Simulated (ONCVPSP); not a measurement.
## PBE ONCV dataset for Np (Z = 93), scalar-relativistic all-electron reference.

```json
{"Element": "neptunium (Np)", "Generator": "ONCVPSP 4.0.1", "Type": "optimised norm-conserving Vanderbilt (ONCV)", "Functional": "PBE", "Relativity": "scalar-relativistic", "Frozen core": "[Xe] 4f14 5d10", "Valence charge": "15", "Reference configuration": "5f4 6s2 6p6 6d1 7s1.5 7p0.5", "Partial waves": "6s+7s: rc 2.65 bohr, ncon 4, nbas 8, qcut 5.5 1/bohr, 2 projectors; 6p+7p: rc 2.70 bohr, ncon 4, nbas 9, qcut 5.9 1/bohr, 2 projectors; 6d: rc 4.00 bohr, ncon 5, nbas 9, qcut 3.3 1/bohr, 2 projectors, debl 1.3 Ha; 5f: rc 1.70 bohr, ncon 5, nbas 9, qcut 12.2 1/bohr, 1 projector", "Local potential": "polynomial inside 1.65 bohr (lpopt 4, dvloc0 3 Ha)", "Core correction": "Teter function, fcfact 5.75, rcfact 1.15"}
```

All-electron outer shells of the reference configuration (PBE, scalar-relativistic, ld1.x):

| shell | level (eV) | outermost node (bohr) | outermost maximum (bohr) |
| --- | --- | --- | --- |
| 5p | -218.10 | 0.40 | 0.69 |
| 5d | -105.39 | 0.42 | 0.78 |
| 6s | -50.70 | 0.76 | 1.32 |
| 6p | -24.74 | 0.87 | 1.58 |
| 5f | -5.00 | 0.43 | 1.02 |
| 7s | -4.77 | 1.71 | 3.38 |
| 6d | -2.84 | 1.05 | 2.35 |
| 7p | -1.49 | 2.17 | 4.85 |

(1) Estimate the cutoffs (Ha) at which the residual kinetic energy of the hardest occupied pseudo-wave falls to 1 and 0.1 mHa per electron.

(2) What does a ghost test show?

(3) Which valence shell sets the plane-wave cutoff?

(4) Tests: 5f4 6s2 6p6 6d1 7s2 7p0; 5f4 6s2 6p6 6d1 7s1 7p0; 5f4 6s2 6p6 6d1 7s0 7p0; 5f4 6s2 6p6 6d0 7s2 7p1. Which has the largest error in its energy relative to the reference configuration, and how large is it?

Answers

(1) 48 Ha and 55 Ha.

(2) No bound ghost flagged; no localised positive-energy state flagged.

(3) 5f: 48 Ha for 1 mHa per electron, against 9 Ha for 6p.

(4) 5f4 6s2 6p6 6d1 7s0 7p0, with -13 meV (all-electron minus pseudo) on +17.46 eV.

The ONCVPSP run behind this took 5.6 s (wall time) on one thread (processor not recorded).
